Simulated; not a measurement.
Ru XIII, configuration [Ar] 3d10 4s2 4p2 (the NIST ground configuration). Calculated with a radial shooting solver on a logarithmic mesh with Libxc functionals: Dirac Kohn-Sham, BLYP, spin-unpolarised, spherical densities, finite nucleus; open shells fill j = l - 1/2 first; Fermi nuclear charge, rms radius 4.4809 fm.

Radial electron density D(r) = 4 pi r^2 rho(r):

```
   r/bohr * D(r) (the largest magnitude, 69.5, reaches the edge; | marks zero)
  0.00189 | *
 0.002422 |   *
 0.003104 |     *
 0.004009 |       *
 0.005138 |           *
 0.006584 |                *
 0.008505 |                      *
   0.0109 |                             *
  0.01397 |                                    *
  0.01804 |                                         *
  0.02312 |                                            *
  0.02963 |                                          *
  0.03827 |                                      *
  0.04904 |                                     *
  0.06284 |                                         *
  0.08118 |                                                 *
    0.104 |                                                      *
   0.1333 |                                                *
   0.1722 |                                     *
   0.2207 |                                  *
   0.2828 |                                        *
   0.3653 |                                       *
   0.4681 |                          *
   0.5998 |            *
   0.7748 |      *
   0.9929 |    *
    1.272 | *
    1.644 *
    2.106 *
    2.699 *
```

D(r) has 3 maxima, at r = 0.0235, 0.104, 0.319 bohr, and minima at 0.0471, 0.207 bohr, inside which lie 2.05, 11.13 electrons.

Cost: the run behind this needed 0.09 s (wall time) on one thread (processor not recorded).
